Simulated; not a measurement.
Input (B2PLYP/def2-TZVPD):

Input:
```yaml
crystal:
  periodic: [false, false, false]
  atoms:
    - {symbol: Re, position_ang: [0.00000000, 0.00000000, 0.00000000]}
basis:
  gaussian:
    orbitals: def2-TZVPD
hamiltonian:
  xc: {name: B2PLYP}
total_charge: 1
magnetization: {spin_polarized: true, initial_magnetization: 6}
correlation: {electrons: outside_noble_gas}
scf: {lower_state_search: full}
```

Output:

```
Functional definition: B2PLYP
integrals: 0.01 GiB planned
246 factors; integrals over basis functions are off by at most 2.1e-4 eV
mean field: 0.11 GiB planned
mean field evaluation 1: about -2112.6192 eV, gradient 1.6e1 eV
mean field evaluation 2: about -2112.6315 eV, gradient 1.6e1 eV
mean field evaluation 4: about -2113.5342 eV, gradient 1.1e-1 eV
mean field evaluation 8: about -2113.5363 eV, gradient 7.9e-4 eV
mean field evaluation 16: about -1723.7699 eV, gradient 1.1e2 eV
mean field evaluation 32: about -2113.5363 eV, gradient 1.9e-6 eV
mean field evaluation 64: about -2113.5328 eV, gradient 3.3e-1 eV
mean field -2113.53630466 eV, -77.6710265899 hartree, gradient 2.9e-7 eV, S^2 12.001102; 4 other end points of the search recorded, 0 dependent functions left out
4 core orbitals not correlated
reference -2113.53641471 eV, -77.6710306343 hartree; 6, 0 occupied and 33, 39 virtual orbitals, 246 factors
second order -1.82358773 eV of doubles, -0.00000000 eV of singles
Total energy: -2114.02878340 eV, -77.6891248498 hartree
```
